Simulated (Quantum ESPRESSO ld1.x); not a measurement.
Values are calculated unless marked as measured or tabulated.
Species: Fm4+. Configuration: [Hg] 5f10 6p5 6f1 (not the ground configuration). Code: ld1.x of Quantum ESPRESSO 7.5. Model: non-relativistic Kohn-Sham, exchange-only B88, spin-unpolarised, spherical densities, point nucleus; relativity is left out, which matters for an element this heavy.

Radial electron density D(r) = 4 pi r^2 rho(r):

r (bohr),D(r) (e/bohr)
0.0009518,6.812
0.0013,11.86
0.001791,20.39
0.002466,33.79
0.003396,53.25
0.004639,77.66
0.006389,104.5
0.008799,124.8
0.01212,130.1
0.01669,123.2
0.0228,125.7
0.03139,156.2
0.04323,187.6
0.05954,176.7
0.08134,165.2
0.112,187.0
0.1543,155.9
0.2124,130.9
0.2925,138.9
0.3996,73.42
0.5504,50.51
0.7579,45.34
1.044,21.89
1.426,11.17
1.964,4.069
2.704,0.8478
3.724,0.3281
5.129,0.1131
7.006,0.01257
9.649,0.0002447

D(r) has 5 maxima, at r = 0.0114, 0.0468, 0.116, 0.266, 0.626 bohr, and minima at 0.0191, 0.0757, 0.199, 0.512 bohr, inside which lie 1.90, 11.36, 31.37, 62.12 electrons.

Cost: the calculation behind this needed 0.66 s of wall time on one thread (processor not recorded).
